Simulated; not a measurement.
All-electron atom: Am in [Rn] 5f7 7s2. Calculated with a radial shooting solver on a logarithmic mesh with Libxc functionals: scalar-relativistic Kohn-Sham, PBE, spin-polarised, spherical densities, point nucleus; open shells are filled with parallel spins first (spin-orbit coupling, left out, can overturn this in heavy ions).

Unscreened Slater integrals over Kohn-Sham orbitals (eV). They are taken over the spin-up orbitals.

integral,value
"F0(5f,5f)",18.819
"F2(5f,5f)",9.1312
"F4(5f,5f)",5.8913
"F6(5f,5f)",4.3003
"F0(5f,7s)",7.7822
"G3(5f,7s)",0.47979
"F0(5f,6p)",15.632
"F2(5f,6p)",7.0339
"G2(5f,6p)",4.9337
"G4(5f,6p)",3.5732
"F0(5f,6s)",18.047
"G3(5f,6s)",5.8395
"F0(7s,7s)",6.1239
"F0(7s,6p)",7.6132
"G1(7s,6p)",0.69828
"F0(7s,6s)",7.7703
"G0(7s,6s)",0.26252
"F0(6p,6p)",14.148
"F2(6p,6p)",7.7033
"F0(6p,6s)",15.561
"G1(6p,6s)",9.5507
"F0(6s,6s)",17.710

Derived for the open shells (J is the average intra-shell exchange parameter used in DFT+U). 5f: F4/F2 = 0.645, F6/F2 = 0.471, J = (286 F2 + 195 F4 + 250 F6)/6435 = 0.7514 eV.

Run time: the calculation behind this took 0.38 s (wall time) on one thread (processor not recorded).
